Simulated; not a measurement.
Program: an electronic-structure code. Geometries: PBE0-D4/def2-TZVP. ΔE: electronic, gas phase. CCSD(T)/CBS is the MP2 limit (def2-TZVPP, def2-QZVPP) plus CCSD(T) − MP2 in def2-TZVPP, frozen cores. This one scheme is used for every species. Double bonds are as drawn, so ΔE can hold a change between cis and trans. For Se outer-core shells are correlated without core-valence functions, which leaves a few kJ/mol of doubt a bond. Scalar relativity is left out up to krypton. Each species was taken in one conformer, which may not be the lowest.

`C/C=C(\F)[SeH]` + NH₃ → `C/C=C(\N)F` + H₂Se  (substitution at a C–Se bond)

`C/C=C(\F)[SeH]`:

Z-matrix (Å, degrees):
```
C
C 1 1.489
H 1 1.094 2 110.7
H 1 1.089 2 111.7 3 120.8
H 1 1.094 2 110.6 3 -118.3
C 2 1.325 1 124.9 3 -119.6
H 2 1.083 1 118.7 3 60.4
Se 6 1.896 2 124.3 1 -172.4
F 6 1.342 2 121.1 1 2.4
H 8 1.472 6 94.7 2 -127.0
```

NH₃:

Cartesian coordinates in Å:
```
N 0.217 -0.178 -0.028
H 0.358 0.468 0.739
H 0.075 0.378 -0.863
H -0.650 -0.668 0.152
```

`C/C=C(\N)F`:

Cartesian coordinates in Å:
```
C 1.120 -0.898 -0.313
C -0.337 -0.642 -0.496
C -1.001 0.368 0.055
N -0.576 1.314 0.962
F -2.306 0.536 -0.204
H 1.579 -1.220 -1.252
H 1.663 -0.006 0.013
H 1.317 -1.684 0.424
H -0.922 -1.331 -1.091
H -0.958 2.234 0.797
H 0.421 1.329 1.104
```

H₂Se:

```xyz
3

Se    0.423   -0.537    0.019
H    -1.031   -0.372    0.119
H     0.608    0.909   -0.138
```

```json
{"species": "`C/C=C(\\F)[SeH]`", "HF/CBS(def2) energy (Eh)": "-2615.91523"}
{"species": "NH₃", "HF/CBS(def2) energy (Eh)": "-56.22485"}
{"species": "`C/C=C(\\N)F`", "HF/CBS(def2) energy (Eh)": "-271.08989"}
{"species": "H₂Se", "HF/CBS(def2) energy (Eh)": "-2401.05864"}
```

(1) Work out ΔE.

Largest T1 diagnostic among the species: 0.011.

Results:

(1) ΔE = (-271.08989) + (-2401.05864) − (-2615.91523) − (-56.22485) = -0.00845 Eh = -0.23 eV. CCSD(T)/CBS gives -0.03 eV.

The D4 term adds +0.03 eV with B3LYP and +0.02 eV with PBE0; it sums over pairs of atoms, weighted by their polarisabilities, and B3LYP, whose exchange is more repulsive, gets the larger term. From PBE to PBE0 (25 % exact exchange), in def2-TZVPP and without D4, ΔE moves by −0.05 eV.

B3LYP here is the variant with VWN-RPA as its local correlation; programs differ in this.

Wall-clock times of runs on species here (3 to 11 atoms): PBE0-D4/def2-TZVPP single point (4 runs), 0.46 to 2.9 s each on 2 to 4 threads; PBE0-D4/def2-TZVP vibrational analysis (3 runs), 4.5 s to 2.7 min each on 2 to 4 threads; CCSD(T)/def2-QZVPP single point (2 runs), 7.5 to 10 s each on 2 threads; PBE0-D4/def2-TZVP relaxation (4 runs), 2.4 s to 1.7 min each on 2 to 4 threads; MP2/def2-QZVPP single point (2 runs), 25 to 27 s each on 4 threads; CCSD(T)/def2-TZVPP single point (4 runs), 1.4 s to 3.8 min each on 2 to 4 threads. They ran on AMD EPYC 7R13 or Arm Neoverse V2 (where recorded). Some hosts were shared with other jobs. The program was a development build.
